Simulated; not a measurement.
Si(OMe)2H2 (C₂H₈O₂Si). Charge 0, multiplicity 1. Geometry PBE0-D4/def2-SVP, basis def2-TZVP.

```json
{"run": "A", "HOMO (eV)": "-6.62", "LUMO (eV)": "0.04"}
{"run": "B", "HOMO (eV)": "-6.57", "LUMO (eV)": "0.18"}
{"run": "C", "HOMO (eV)": "-10.61", "LUMO (eV)": "2.45"}
{"run": "D", "HOMO (eV)": "-8.19", "LUMO (eV)": "0.90"}
{"run": "E", "HOMO (eV)": "-6.95", "LUMO (eV)": "0.53"}
```

Problem. The runs used PBE, PBE0, r2SCAN, revPBE, ωB97M-V. Estimate which is which.

Solution. A PBE (0 % exact exchange); B revPBE (0 % exact exchange); C ωB97M-V (range-separated); D PBE0 (25 % exact exchange); E r2SCAN (0 % exact exchange). Exact exchange lowers occupied and raises empty levels; among semilocal functionals meta-GGAs tend to open the gap a little, and such runs are hard to tell apart. The gap grows from 6.66 eV (PBE) to 13.06 eV (ωB97M-V).

Cost: 5 timed runs behind this (inputs of 13 atoms) took 7.1 to 19 s of wall time each (median 9.6 s), on 4 threads of Intel Xeon at 2.5 GHz. The hosts were shared with other jobs. The program was a development build.
